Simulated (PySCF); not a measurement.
CuI, singlet, geometry from GFN2-xTB (such geometries of metal compounds can be far from the true shape) (core potentials on I).

PySCF was given this input:
```python
from pyscf import gto, scf, dft

mol = gto.M(
    atom='''
Cu   -0.000000   -0.000000   -1.554080
I     0.000000    0.000000    0.850346
''',
    basis='def2-sv(p)',
    ecp={'I': 'def2-sv(p)'},
    charge=0,
    spin=0,
    verbose=4,
)

mf = dft.RKS(mol)
mf.xc = 'b3lyp'
mf.kernel()
```

Question: What does this run give for the Mulliken (on the basis functions themselves) charges in atom order, HOMO energy, dipole moment?

Answer: 
```yaml
Mulliken (on the basis functions themselves) charges in atom order: Cu1 0.29, I2 -0.29
HOMO energy: -6.24 eV
dipole_moment: 4.80 D
```
